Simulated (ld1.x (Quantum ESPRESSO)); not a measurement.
**magnesium TM: all-electron and pseudo phase curves**

Mg, norm-conserving Troullier–Martins (Kleinman–Bylander form), made with ld1.x (Quantum ESPRESSO) 7.5 (PBEsol, non-relativistic). Core [He], reference 2s2 2p6 3s2 3p0. Waves: 2s (bound): rc 0.95 bohr; 2p (bound): rc 1.20 bohr. Local part: all-electron potential smoothed inside 0.80 bohr (lloc = -1). Core correction: Bessel-smoothed model core, default radius (core density twice the valence density).

Occupied shells without a wave of their own: 3s. They enter only through the test configuration that unscreens the potential, and ld1.x also counts them in the model core charge.

The phase is arctan(r·u′/u) with u = r·R(r), unwrapped; energies in Ry, scanned from -8 to 5 Ry. A pole is an energy at which the radial function vanishes at the test radius. The pseudo phase is shifted by a multiple of π to meet the all-electron one at the reference energy, and phase errors are pseudo minus all-electron; the curves can meet again beyond the range given. Levels narrower than the energy grid can be missing from the lists of poles.

```json
{"channel": "s", "radius (bohr)": "1.29", "reference energy (Ry)": "-5.83", "poles, all-electron": "-4.86", "poles, pseudo": "-4.86", "unbroken range about the reference energy with phases within 0.05 rad": "below 3.8", "phase error 1 Ry above the reference energy (rad)": "-0.000"}
{"channel": "p", "radius (bohr)": "1.29", "reference energy (Ry)": "-3.42", "poles, all-electron": "-2.48", "poles, pseudo": "-2.47", "unbroken range about the reference energy with phases within 0.05 rad": "below 2.8", "phase error 1 Ry above the reference energy (rad)": "+0.002"}
```

ld1.x takes every shell without a wave as core, so the model core holds the 3s electrons as well and exchange and correlation see them twice. This cancels in the reference configuration, but the file is broken for other ones, and its errors say nothing about a proper core correction.

Phases in the p channel:

```csv
E (Ry),all-electron,pseudo
-8.00,1.244,1.246
-7.52,1.225,1.227
-7.04,1.202,1.204
-6.56,1.171,1.174
-6.08,1.130,1.133
-5.60,1.069,1.072
-5.12,0.969,0.973
-4.64,0.769,0.774
-4.16,0.256,0.263
-3.68,-0.744,-0.743
-3.20,-1.295,-1.294
-2.72,-1.509,-1.508
-2.24,-1.619,-1.616
-1.76,-1.688,-1.684
-1.28,-1.739,-1.734
-0.80,-1.781,-1.774
-0.32,-1.819,-1.810
0.16,-1.855,-1.843
0.64,-1.891,-1.876
1.12,-1.930,-1.911
1.60,-1.972,-1.948
2.08,-2.022,-1.990
2.56,-2.080,-2.037
3.04,-2.151,-2.093
3.52,-2.241,-2.161
4.00,-2.358,-2.245
4.48,-2.512,-2.352
4.96,-2.716,-2.490
```

Time and hardware: the calculation behind this took 0.67 s of wall time on one thread (processor not recorded).
